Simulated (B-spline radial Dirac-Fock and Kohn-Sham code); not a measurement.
The free mendelevium atom: differential elastic cross section for electrons at 25.7 keV

Calculated with a radial B-spline solver, using relativistic (Dirac) partial waves in the static field of the Dirac-Fock atom with Furness-McCarthy exchange, without polarisation or absorption potentials.

```
θ (°)  dσ/dΩ (Å²/sr)  Sherman function
    0            182             0.000
  0.5            144             0.000
    1           85.7             0.000
    2           32.2             0.000
    4           7.02             0.000
    8          0.905             0.001
   12          0.270             0.003
   16          0.111             0.005
   24         0.0331            -0.007
   32         0.0144            -0.030
   45        0.00517            -0.013
   60        0.00206             0.144
   75        0.00100             0.262
   90       0.000629             0.052
  105       0.000551            -0.347
  120       0.000619            -0.508
  135       0.000746            -0.441
  150       0.000872            -0.299
  165       0.000961            -0.147
  180       0.000993             0.000
```

The total elastic cross section is 0.644 Å², the first transport cross section 0.0162 Å² and the second, weighted with (3/2) sin²θ, 0.0282 Å². The mean deflection is ⟨1 − cos θ⟩ = 0.0251, and 0.66 % of the collisions scatter beyond 90°.

On this grid of angles the cross section has a minimum near 105°.

Phase shifts modulo π (rad) for κ = −1 to −5: 0.666, -1.162, 0.883, 0.123, -0.426.
